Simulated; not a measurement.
`FB1CC1F` + H₂O → `OC1CB1F` + H–F  (formal hydrolysis of a C–F bond)

Gas-phase electronic energies from the program, PBE0-D4/def2-TZVP geometries. CCSD(T)/CBS adds triple-zeta CCSD(T) − MP2 to the extrapolated MP2 energy (def2 sets, frozen cores). This one scheme is used for every species. DFT in def2-TZVPP. One conformer a species, not always the lowest.

Question: Is it downhill or uphill in electronic energy at CCSD(T)/CBS, and by how much? (An estimate is asked.)

Answer: Computed: Downhill: ΔE = -1.5 kcal/mol.

Question: What do these levels give: revPBE-D4, r2SCAN0-D4, PBE-QIDH, BLYP, BHLYP, LC-ωPBE, CCSD(T)/def2-SVP, MP2/def2-TZVPP, CCSD/def2-TZVPP, CCSD(T)/def2-TZVPP, SCS-MP2/def2-QZVPP, HF/CBS(def2)? (Best estimate.)

Answer: The calculation gave: revPBE-D4 -1.0, r2SCAN0-D4 -0.7, PBE-QIDH -1.7, BLYP 1.0, BHLYP 0.1, LC-ωPBE -0.5, CCSD(T)/def2-SVP -1.8, MP2/def2-TZVPP -2.7, CCSD/def2-TZVPP -1.4, CCSD(T)/def2-TZVPP -1.6, SCS-MP2/def2-QZVPP -1.8, HF/CBS(def2) 0.6 kcal/mol.

Largest T1 diagnostic among the species: 0.013.

From BLYP to BHLYP (50 % exact exchange), in def2-TZVPP and without D4, ΔE moves by −1.0 kcal/mol. Leaving LDA and LC-ωPBE aside and taking each functional with its dispersion term where it has one, the values, not all of them listed here, spread over 2.2 kcal/mol, from PBE-QIDH to B97M-V. LDA lies −1.0 kcal/mol from PBE without D4. In def2-TZVPP, CCSD(T) changes the Hartree–Fock value by −2.1 kcal/mol (the triples alone add −0.2 kcal/mol) and MP2 changes it by −3.1 kcal/mol.

Wall-clock times of runs on species here (2 to 9 atoms): revPBE-D4/def2-TZVPP single point (4 runs), 0.15 to 2.6 s each; CCSD(T)/def2-SVP single point (4 runs), 0.15 to 6 s each; B97M-V/def2-TZVPP single point (4 runs), 0.45 to 12 s each; PBE0-D4/def2-TZVP vibrational analysis (4 runs), 0.8 s to 2.4 min each. They ran on 2 threads of Arm Neoverse V1 or Arm Neoverse V2 (where recorded). Some hosts were shared, and the program was a development build.
